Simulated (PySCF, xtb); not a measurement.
C₂H₄Cl₂Si, SMILES Cl/C=C\[SiH2]Cl.

xtb with GFN2-xTB at its own geometry gives an orbital gap of 4.10 eV and a dipole moment of 1.16 D.

Geometry optimised at PBE0-D3(BJ)/def2-SVP. The structure was generated by enumeration; whether it is a known compound was not checked. The values are those of a single conformer.

Problem. What does PySCF with PBE/def2-TZVP give? (Estimate from the structure and the level; the computed values follow.)

Solution. gap 4.67 eV (levels -6.76 and -2.09 eV), dipole 1.67 D.
